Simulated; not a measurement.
Abstraction of H: C3H5FGe + Al(CH2)(CH3)(OH) → C3H4FGe + Al(CH3)2(OH)

Gas-phase species: C3H5FGe `C#[C][GeH]([CH3])[F]`, singlet; Al(CH2)(CH3)(OH), doublet; C3H4FGe `C#[C][Ge]([CH3])[F]`, doublet; Al(CH3)2(OH), singlet. A radical takes H: the energy is the difference in strength between the Ge–H bond broken and the C–H bond made.

Shapes, held fixed at every level: PBE0-D4/def2-TZVP. Flexible molecules stand in one conformer, not always the lowest. Programs: an electronic-structure code. Electronic energies: no zero-point or thermal term.

(1) Estimate ΔE of this reaction.

Results:

(1) The highest level, CCSD(T)/def2-TZVPP, gives ΔE = -54.5 kJ/mol; the levels span -94.7 to -24.2. The column of differences is taken from that level and isn't an error. No measured value is set beside it here. Spin contamination: C3H4FGe (⟨S²⟩ up to 0.79). Open shells run unrestricted. Relativity is left out for Ge. Outer-core shells of Ge are correlated, in sets that cover them unevenly.

```json
{"level": "MP2/def2-SVP", "kind": "perturbation theory", "ΔE (kJ/mol)": "-54.4", "less CCSD(T)/def2-TZVPP": "+0.1"}
{"level": "HF/def2-TZVPP", "kind": "Hartree–Fock", "ΔE (kJ/mol)": "-24.2", "less CCSD(T)/def2-TZVPP": "+30.3"}
{"level": "SPW92/def2-TZVPP", "kind": "LDA", "ΔE (kJ/mol)": "-94.7", "less CCSD(T)/def2-TZVPP": "-40.2"}
{"level": "r2SCAN-D4/def2-TZVPP", "kind": "meta-GGA", "ΔE (kJ/mol)": "-63.7", "less CCSD(T)/def2-TZVPP": "-9.2"}
{"level": "PBE0-D4/def2-TZVPP", "kind": "global hybrid", "ΔE (kJ/mol)": "-69.2", "less CCSD(T)/def2-TZVPP": "-14.7"}
{"level": "B2PLYP/def2-TZVPP", "kind": "double hybrid", "ΔE (kJ/mol)": "-63.6", "less CCSD(T)/def2-TZVPP": "-9.1"}
{"level": "CCSD/def2-TZVPP", "kind": "coupled cluster or CI", "ΔE (kJ/mol)": "-49.3", "less CCSD(T)/def2-TZVPP": "+5.2"}
{"level": "CCSD(T)/def2-TZVPP", "kind": "coupled cluster or CI", "ΔE (kJ/mol)": "-54.5", "less CCSD(T)/def2-TZVPP": "0.0"}
```

Cost: 27 timed runs behind this (inputs of 9 to 11 atoms) took 1.2 s to 3.7 min of wall time each (median 7.5 s), on 2 to 4 threads of AMD EPYC 7R13 or Arm Neoverse V1 (where recorded), plus one NVIDIA H100 GPU for 3 of the runs. For example: PBE0-D4/def2-TZVPP single point (4 runs), 3.1 to 9 s each on 2 to 4 threads; CCSD(T)/def2-TZVPP single point (4 runs), 15 s to 3.7 min each on 2 to 4 threads, plus one NVIDIA H100 GPU for one of the runs. Each time covers all that its run computed. Some hosts and some GPUs were shared with other jobs. The program was a development build.
